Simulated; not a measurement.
Results of a calculation; reference values are marked as such.
Polarisability of the protactinium ion Pa3+, [Rn] 5f2, at imaginary frequency. Level of theory: scalar-relativistic Kohn-Sham, LB94 model potential, spin-polarised, spherical densities, finite nucleus; open shells are filled with parallel spins first (spin-orbit coupling, left out, can overturn this in heavy ions); Fermi nuclear charge, rms radius 5.6995 fm (a radial shooting solver on a logarithmic mesh with Libxc functionals). Response by self-consistent Sternheimer equations with the Hartree and adiabatic LDA kernel, the relativistic mass of each level held fixed and spin-orbit coupling left out.

w (hartree),alpha1(iw) (bohr^3)
0.00266,11.73
0.0143,11.69
0.0360,11.50
0.0697,11.02
0.118,10.28
0.186,9.514
0.280,8.791
0.413,7.985
0.605,6.910
0.892,5.476
1.35,3.829
2.12,2.310
3.59,1.172
6.94,0.4504
17.5,0.1046

Static values: alpha1 = 11.73 bohr^3 (1.738 angstrom^3; uncoupled 23.87). C6 = 79.61, triple-dipole C9 = 575.8 atomic units. One-pole (London) frequency 4 C6 / (3 alpha1^2) = 0.771 hartree, against 1.169 for minus the highest occupied eigenvalue.

Timing: the run behind this took 1.5 s of wall time on one thread (processor not recorded).
